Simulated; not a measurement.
Pulling on the Ge1–H3 bond in GeH4Se (SMILES [GeH3][SeH]) (multiplicity 1 held, fragments rigid). Energies count from the point at 1.537 Å.
Geometry at that point (charge 0, multiplicity 1):
```tsv
atom	x (Å)	y (Å)	z (Å)
Ge	-1.0910	0.3986	0.1388
Se	1.1127	-0.4468	-0.1569
H	-1.3102	1.6431	-0.7359
H	-2.0123	-0.7439	-0.3094
H	-1.3395	0.7445	1.6154
H	1.7428	0.7929	0.3247
```

R- and RO- levels are restricted; in cc, def2 and unpolarised 6-31G sets they are followed outwards from rest. U- levels take the lowest unrestricted solution at each point, which mixes spins at long bonds. Levels need not reach the same state.

Frozen-core correlation. Filled d and f shells under p-block atoms count as core.

Programs: an electronic-structure code. Values without a source in brackets are computed.

Q: One of these levels gives 7.174 eV for the energy at R = 4.918 Å. Which one is it?
A) R-HF/cc-pVDZ
B) R-CCSD(T)/cc-pVDZ
C) U-SCS-MP2/cc-pVDZ

A: A, R-HF/cc-pVDZ. The others give 3.563 (U-SCS-MP2/cc-pVDZ), 3.166 (R-CCSD(T)/cc-pVDZ). At this distance restricted CCSD(T) has broken down and falls below unrestricted CCSD(T), so its value, like the far too high R-HF one, reflects a failure of the method and is not the bond's true energy.

Doubts at one or more of the structures used: a restricted determinant that unrestricted orbitals would lower (R-HF/cc-pVDZ, R-CCSD(T)/cc-pVDZ); a spin-contaminated determinant (U-SCS-MP2/cc-pVDZ); other coupled-cluster roots lie near (R-CCSD(T)/cc-pVDZ); T1 above 0.05 (R-CCSD(T)/cc-pVDZ).
